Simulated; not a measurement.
Question: Hs, configuration [Rn] 5f14 6d6 7s2 (the NIST ground configuration). Calculated with a radial shooting solver on a logarithmic mesh with Libxc functionals: scalar-relativistic Kohn-Sham, PBEsol, spin-polarised, spherical densities, finite nucleus; open shells are filled with parallel spins first (spin-orbit coupling, left out, can overturn this in heavy ions); Fermi nuclear charge, rms radius 5.97 fm (estimated from 0.836 A^(1/3) + 0.57 fm). Some entries of the table are withheld. Estimate them.

orbital,occ.,eigenvalue (eV),<r^2> (bohr^2)
1s down,1,-174070.7,0.0001599
1s up,1,-174070.7,0.0001599
2s up,1,-34806.13,0.002336
2s down,1,-34806.04,0.002335
2p up,3,-26824.52,0.002341
2p down,3,-26824.43,0.002341
3s up,1,-9226.567,0.01512
3s down,1,-9226.529,0.01512
3p up,3,-7084.508,0.01764
3p down,3,-7084.470,0.01764
3d up,5,-5678.687,0.01498
3d down,5,-5678.619,0.01498
4s up,1,-2573.976,0.06775
4s down,1,-2573.896,0.06775
4p up,3,-1879.591,0.08401
4p down,3,-1879.517,0.08401
4d up,5,-1344.204,0.09059
4d down,5,-1344.116,0.09058
4f up,7,-831.7048,0.08289
4f down,7,-831.6219,0.08288
5s up,1,-637.7456,0.2656
5s down,1,-637.5571,0.2656
5p up,3,-409.1411,0.3520
5p down,3,-408.9752,0.3520
5d up,5,-217.9949,0.4599
5d down,5,-217.8263,0.4595
6s up,1,-104.9262,1.176
6s down,1,-104.0752,1.166
6p up,3,-47.7943,1.893
6p down,3,-46.1637,1.866
5f up,7,-42.9304,0.7606
5f down,7,-42.5205,0.7508
7s up,1,(1),8.438
7s down,1,(2),9.320
6d up,5,-6.0056,5.012
6d down,1,-3.9271,5.567

Answer: 
(1) 7s up eigenvalue (eV): -8.3790
(2) 7s down eigenvalue (eV): -6.7156

The run behind this took 0.4 s of wall time on one thread (processor not recorded).
